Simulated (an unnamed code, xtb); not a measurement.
This singlet lies 2.52 eV below the relaxed triplet at the level frozen-core CCSD(T)/cc-pVTZ // B3LYP-D3(BJ)/def2-TZVP (unnamed code).

All values below come from GFN2-xTB (xtb).

```
xtb start.xyz --ohess tight --gfn 2 --chrg 0 --uhf 0 --iterations 400

# start.xyz
4

C     -1.925795    -0.390212     0.121905
N     -0.906012     0.105324    -0.123540
Ge     0.669142     0.890153    -0.530224
Cl     2.162665    -0.605265    -0.829182
```

Output:

```
[...]
          :  PC potential                    false          :
          :  electronic temp.          300.0000000     K    :
          :  accuracy                    1.0000000          :
          :  -> integral cutoff          0.2500000E+02      :
          :  -> integral neglect         0.1000000E-07      :
          :  -> SCF convergence          0.1000000E-05 Eh   :
          :  -> wf. convergence          0.1000000E-03 e    :
          :  Broyden damping             0.4000000          :
          :  net charge                          0          :
          :  unpaired electrons                  0          :
          ...................................................

 iter      E             dE          RMSdq      gap      omega  full diag
   1    -11.6455686 -0.116456E+02  0.861E-05    2.95       0.0  T
   2    -11.6455686 -0.317968E-11  0.731E-05    2.95     683.7  T
   3    -11.6455686 -0.654943E-11  0.290E-05    2.95    1724.3  T

   *** convergence criteria satisfied after 3 iterations ***

         #    Occupation            Energy/Eh            Energy/eV
      -------------------------------------------------------------
         1        2.0000           -1.0604658             -28.8567
       ...           ...                  ...                  ...
         4        2.0000           -0.5197435             -14.1429
         5        2.0000           -0.4911156             -13.3639
         6        2.0000           -0.4880636             -13.2809
         7        2.0000           -0.4536943             -12.3457
         8        2.0000           -0.4494611             -12.2305
         9        2.0000           -0.4452199             -12.1150
        10        2.0000           -0.4072811             -11.0827 (HOMO)
        11                         -0.2987230              -8.1287 (LUMO)
        12                         -0.2393785              -6.5138
        13                         -0.2123264              -5.7777
        14                         -0.1667911              -4.5386
        15                         -0.1557114              -4.2371
       ...                                ...                  ...
        26                          0.9126549              24.8346
      -------------------------------------------------------------
                  HL-Gap            0.1085581 Eh            2.9540 eV
             Fermi-level           -0.3530021 Eh           -9.6057 eV


         :::::::::::::::::::::::::::::::::::::::::::::::::::::
         ::                     SUMMARY                     ::
         :::::::::::::::::::::::::::::::::::::::::::::::::::::
         :: total energy             -11.556344365183 Eh    ::
         :: gradient norm              0.000456083382 Eh/a0 ::
         :: HOMO-LUMO gap              2.954016308926 eV    ::
         ::.................................................::
         :: SCC energy               -11.645568560493 Eh    ::
         :: -> isotropic ES           -0.020709658716 Eh    ::
         :: -> anisotropic ES          0.002305884487 Eh    ::
         :: -> anisotropic XC          0.008615085689 Eh    ::
         :: -> dispersion             -0.003053830412 Eh    ::
         :: repulsion energy           0.089224195310 Eh    ::
         :: add. restraining           0.000000000000 Eh    ::
         :: total charge               0.000000000000 e     ::
         :::::::::::::::::::::::::::::::::::::::::::::::::::::

           -------------------------------------------------
          |                Numerical Hessian                |
           -------------------------------------------------
step length          :   0.00500
SCC accuracy         :   0.30000
Hessian scale factor :   1.00000
frozen atoms in %    :   0.00000    0
RMS gradient         :   0.00046
estimated CPU  time      0.00 min
estimated wall time      0.00 min

writing file <hessian>.

 projected vibrational frequencies (cm⁻¹)
eigval :       -0.00    -0.00    -0.00     0.00     0.00     0.00
eigval :      103.38   155.01   240.70   356.68   426.81  2115.07
           -------------------------------------------------
          |                Property Printout                |
           -------------------------------------------------

    * Orbital Energies and Occupations

         #    Occupation            Energy/Eh            Energy/eV
      -------------------------------------------------------------
         1        2.0000           -1.0604658             -28.8567
         2        2.0000           -0.6773036             -18.4304
         3        2.0000           -0.6458270             -17.5738
         4        2.0000           -0.5197435             -14.1429
         5        2.0000           -0.4911156             -13.3639
         6        2.0000           -0.4880636             -13.2809
         7        2.0000           -0.4536944             -12.3457
         8        2.0000           -0.4494611             -12.2305
         9        2.0000           -0.4452199             -12.1150
        10        2.0000           -0.4072809             -11.0827 (HOMO)
        11                         -0.2987231              -8.1287 (LUMO)
        12                         -0.2393783              -6.5138
        13                         -0.2123262              -5.7777
        14                         -0.1667913              -4.5386
        15                         -0.1557115              -4.2371
        16                         -0.0066184              -0.1801
        17                          0.0064035               0.1742
        18                          0.0094859               0.2581
        19                          0.0121471               0.3305
        20                          0.0176813               0.4811
        21                          0.0240704               0.6550
       ...                                ...                  ...
        26                          0.9126549              24.8346
      -------------------------------------------------------------
                  HL-Gap            0.1085578 Eh            2.9540 eV
             Fermi-level           -0.3530020 Eh           -9.6057 eV
Molecule has the following symmetry elements: (sigma)
It seems to be the Cs point group

     #   Z          covCN         q      C6AA      α(0)
     1   6 C        0.915    -0.099    38.580    10.397
     2   7 N        1.739    -0.124    24.411     7.312
     3  32 Ge       1.648     0.383   247.180    32.888
     4  17 Cl       0.815    -0.160   104.057    15.605

 Mol. C6AA /au·bohr⁶  :       1347.478751
 Mol. C8AA /au·bohr⁸  :      73287.306513
 Mol. α(0) /au        :         66.201875

Wiberg/Mayer (AO) data.
largest (>0.10) Wiberg bond orders for each atom

 ---------------------------------------------------------------------------
     #   Z sym  total        # sym  WBO       # sym  WBO       # sym  WBO
 ---------------------------------------------------------------------------
     1   6 C    2.780 --     2 N    2.578     3 Ge   0.171
     2   7 N    3.604 --     1 C    2.578     3 Ge   1.008
     3  32 Ge   2.553 --     4 Cl   1.374     2 N    1.008     1 C    0.171
     4  17 Cl   1.423 --     3 Ge   1.374
 ---------------------------------------------------------------------------

Topologies differ in total number of bonds
Writing topology from bond orders to xtbtopo.mol

molecular dipole:
                 x           y           z       tot (Debye)
 q only:        0.452       1.014      -0.124
   full:        0.818       1.261      -0.214       3.858
molecular quadrupole (traceless):
                xx          xy          yy          xz          yz          zz
 q only:       -3.791       2.162       2.771       0.625      -1.508       1.020
  q+dip:       -5.588       1.866       4.397       0.722      -1.707       1.190
   full:       -7.705       1.027       3.101       2.093      -1.413       4.604

           -------------------------------------------------
          |                Geometry Summary                 |
           -------------------------------------------------

      molecular mass/u    :      134.0979268
   center of mass at/Å    :        0.6592262       0.3592075      -0.4988986
  moments of inertia/u·Å² :        0.7543666E+02   0.1854508E+03   0.2608854E+03
rotational constants/cm⁻¹ :        0.2234674E+00   0.9090083E-01   0.6461700E-01

 * 2 selected distances

     #   Z          #   Z                                           value/Å
     1   6 C        2   7 N                                       1.1750986 (min)
     3  32 Ge       4  17 Cl                                      2.1362352 (max)

 * 2 distinct bonds (by element types)

   Z      Z             #   av. dist./Å        max./Å        min./Å
   6 C    7 N           1     1.1750986     1.1750986     1.1750986
  17 Cl  32 Ge          1     2.1362352     2.1362352     2.1362352

           -------------------------------------------------
          |               Frequency Printout                |
           -------------------------------------------------
 projected vibrational frequencies (cm⁻¹)
eigval :       -0.00    -0.00    -0.00     0.00     0.00     0.00
eigval :      103.38   155.01   240.70   356.68   426.81  2115.07
 reduced masses (amu)
   1: 35.12   2: 25.28   3: 67.28   4: 57.11   5: 18.42   6: 48.43   7: 28.30   8: 14.28
   9: 17.58  10: 47.13  11: 30.39  12: 12.97
 IR intensities (km·mol⁻¹)
   1:  0.77   2:  1.88   3:  1.81   4:  2.00   5:  3.22   6:  0.10   7:  4.56   8:  0.00
   9:  4.63  10: 85.43  11: 87.94  12: 60.65
 Raman intensities (Ä⁴*amu⁻¹)
   1:  0.00   2:  0.00   3:  0.00   4:  0.00   5:  0.00   6:  0.00   7:  0.00   8:  0.00
   9:  0.00  10:  0.00  11:  0.00  12:  0.00
 output can be read by thermo (or use thermo option).
 writing <g98.out> molden fake output.
 recommended (thermochemical) frequency scaling factor: 1.0
           -------------------------------------------------
          |             Thermodynamic Functions             |
           -------------------------------------------------

cs  symmetry found (for desy threshold:  0.10E+00) used in thermo

          ...................................................
          :                      SETUP                      :
          :.................................................:
          :  # frequencies                           6      :
          :  # imaginary freq.                       0      :
          :  linear?                             false      :
          :  only rotor calc.                    false      :
          :  symmetry                               cs      :
          :  rotational number                       1      :
          :  scaling factor                  1.0000000      :
          :  rotor cutoff                   50.0000000 cm⁻¹ :
          :  imag. cutoff                  -20.0000000 cm⁻¹ :
          :.................................................:

    mode    ω/cm⁻¹     T·S(HO)/kcal·mol⁻¹    T·S(FR)/kcal·mol⁻¹   T·S(vib)
   ------------------------------------------------------------------------
       1    103.38    -1.01062 ( 94.81%)    -0.84110 (  5.19%)    -1.00182
       2    155.01    -0.77811 ( 98.93%)    -0.72118 (  1.07%)    -0.77750
       3    240.70    -0.53598 ( 99.81%)    -0.59088 (  0.19%)    -0.53608
   ------------------------------------------------------------------------

   temp. (K)  partition function   enthalpy   heat capacity  entropy
                                   cal/mol     cal/K/mol   cal/K/mol   J/K/mol
 298.15  VIB   9.82                 1569.446      8.542      9.773
         ROT  0.146E+06              888.752      2.981     26.611
         INT  0.143E+07             2458.198     11.523     36.384
         TR   0.150E+28             1481.254      4.968     40.574
         TOT                        3939.4522    16.4911    76.9584   321.9939

       T/K    H(0)-H(T)+PV         H(T)/Eh          T*S/Eh         G(T)/Eh
   ------------------------------------------------------------------------
    298.15    0.627792E-02    0.140183E-01    0.365654E-01   -0.225471E-01
   ------------------------------------------------------------------------

         :::::::::::::::::::::::::::::::::::::::::::::::::::::
         ::                  THERMODYNAMIC                  ::
         :::::::::::::::::::::::::::::::::::::::::::::::::::::
         :: total free energy         -11.578891454781 Eh   ::
         ::.................................................::
         :: total energy              -11.556344365174 Eh   ::
         :: zero point energy           0.007740410929 Eh   ::
         :: G(RRHO) w/o ZPVE           -0.030287500536 Eh   ::
         :: G(RRHO) contrib.           -0.022547089608 Eh   ::
         :::::::::::::::::::::::::::::::::::::::::::::::::::::

optimized geometry written to: xtbopt.xyz

           -------------------------------------------------
          | TOTAL ENERGY              -11.556344365174 Eh   |
          | TOTAL ENTHALPY            -11.542326037613 Eh   |
          | TOTAL FREE ENERGY         -11.578891454781 Eh   |
          | GRADIENT NORM               0.000456854636 Eh/α |
          | HOMO-LUMO GAP               2.954006961325 eV   |
           -------------------------------------------------

------------------------------------------------------------------------
```

Cost: roughly 0.14 core-seconds.
